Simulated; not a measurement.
```yaml
crystal:
  periodic: [false, false, false]
  atoms:
    - {symbol: Ge, position_ang: [0.478914, -1.115955, 0.961193]}
    - {symbol: Ge, position_ang: [-0.872677, -0.340586, -1.245356]}
    - {symbol: Ge, position_ang: [-2.281776, -0.196229, 0.616973]}
    - {symbol: Ge, position_ang: [1.536420, -0.846842, -1.534401]}
    - {symbol: Ge, position_ang: [-0.540284, 1.465310, 1.201906]}
    - {symbol: Se, position_ang: [1.679393, 1.034302, -0.000316]}
basis:
  gaussian: {orbitals: def2-TZVPD}
total_charge: -1
magnetization: {spin_polarized: true, initial_magnetization: 1}
hamiltonian: {xc: pbe0, dispersion: d4}
scf: {omitted_lower_state_checks: [starts]}
output: {orbitals: {seedname: orbitals}}
```

```sh
$ dft run in.yaml --threads 4 --pin off --events-out ev --progress --plain --max-ram 4787MiB
```

(1) Does this run fit into the memory that it is given?

## Answers

(1) No. It has 327 basis functions, and the program plans for 6 GiB where 5 GiB are given.

Cost: the PBE0-D4/def2-TZVPD single point behind this (6 atoms in its input) lasted 3.1 s of wall time on 4 threads of Arm Neoverse V2. The host was shared with other jobs. The program was a development build.
